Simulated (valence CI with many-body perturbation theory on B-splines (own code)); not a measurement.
Og³⁶⁺ in brief

Method: configuration interaction combined with many-body perturbation theory (CI+MBPT): four valence electrons over a frozen Dirac-Fock core [Xe] 4f14 5d10, radial functions for each j: 8 s, 8 p, 9 d, 9 f, 6 g, 3 h, 2 i, with the one-electron correlation potential Σ1, the two-electron term Σ2, the three-electron term Σ3, Breit, model QED; selected CI, second order for the rest (own B-spline code, finite nucleus).

No measured spectrum was set against this ion. As an estimate, large intervals hold to a few tenths of a per cent, small ones and those within an open d or f shell to about a per cent. Core correlation moves these levels by up to 15000 cm⁻¹, and in measured spectra 5 to 20 % of such shifts remained as error; rates that hang on mixing are uncertain with them. The start configuration was taken from a lighter ion of the sequence.

Levels are named by their leading jj configuration (3d3/2^4 stands for four electrons in 3d with j = 3/2), which in mixed levels can hold well under half, so a name can repeat and another be missing.

Rates and lifetimes use the calculated energies. Strong lines usually hold to 10 to 20 %, long lifetimes can be off by a factor of two.

**Question.** What is the ground level?

**Answer.** (5f5/2^4) J=4, composition 39 % 5f4 3H + 38 % 5f4 5I + 9 % 5f4 1G, g = 0.783.

**Question.** What is the ionisation energy?

**Answer.** 1137.7 eV.

**Question.** Name the longest-lived excited levels whose lifetime is computed, and their main decay.

**Answer.** (5f5/2^4) J=2 at 22312 cm⁻¹ lives 111 s, mostly by E2 to (5f5/2^4) J=4; (5f5/2^3 5f7/2) J=8 at 115120 cm⁻¹ lives 5.41 s, mostly by M1 to (5f5/2^3 5f7/2) J=7; (5f5/2^3 5f7/2) J=7 at 112210 cm⁻¹ lives 1.06 s, mostly by M1 to (5f5/2^3 5f7/2) J=6.

**Question.** Where does the other parity begin?

**Answer.** At (5f5/2^3 6s) J=4, 175680 cm⁻¹.

**Question.** How well does LS coupling describe the low levels?

**Answer.** Among the lowest 20 levels the leading LS term, summed over configurations, holds 41 % on average. For single configurations the figures are 41 % in LS and 96 % in jj coupling. Terms mix most in the J = 4 level at 164960 cm⁻¹, where the leading one holds 21 %.

Run time: the calculation behind this took 7 min on one thread of Arm Neoverse V1. The host was shared with other jobs.
